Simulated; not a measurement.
Results of a calculation; reference values are marked as such.
Task: The mean radii <r> (bohr) of the occupied orbitals of an atom or ion are listed with their occupations. Code: a radial shooting solver on a logarithmic mesh with Libxc functionals. Model: scalar-relativistic Kohn-Sham, LDA (Slater exchange, Perdew-Wang correlation), spin-polarised, spherical densities, finite nucleus; Fermi nuclear charge, rms radius of each element as measured or else 0.836 A^(1/3) + 0.57 fm.

orbital  occ.      <r>
1s up       1  0.01125
1s down     1  0.01125
2s up       1  0.04715
2s down     1  0.04715
2p up       3  0.04577
2p down     3  0.04577
3s up       1   0.1222
3s down     1   0.1222
3p up       3   0.1295
3p down     3   0.1295
3d up       5   0.1187
3d down     5   0.1187
4s up       1   0.2617
4s down     1   0.2617
4p up       3   0.2878
4p down     3   0.2878
4d up       5   0.2971
4d down     5   0.2971
4f up       7   0.2851
4f down     7   0.2851
5s up       1   0.5249
5s down     1   0.5249
5p up       3   0.5996
5p down     3   0.5995
5d up       5   0.6881
5d down     5   0.6881
6s up       1    1.138
6s down     1    1.137
6p up       3    1.436
6p down     3    1.431
5f up       7   0.9349
5f down     7   0.9329
7s up       1    2.682

Name the element and its charge. Open shells, if any, are filled with parallel spins first.

Result: Z = 104, rutherfordium, charge +3: Rf3+ in [Rn] 5f14 7s1. The 1s radius gives Z: for a bare nucleus <r> = (2 gamma + 1)/(2Z) with gamma = sqrt(1 - (Z/c)^2), 0.01107 bohr for Z = 104, and screening makes it slightly larger (0.01125 here). The occupations add up to 101, and the charge is Z minus that.

Run time: the run behind this took 0.47 s (wall time) on one thread (processor not recorded).
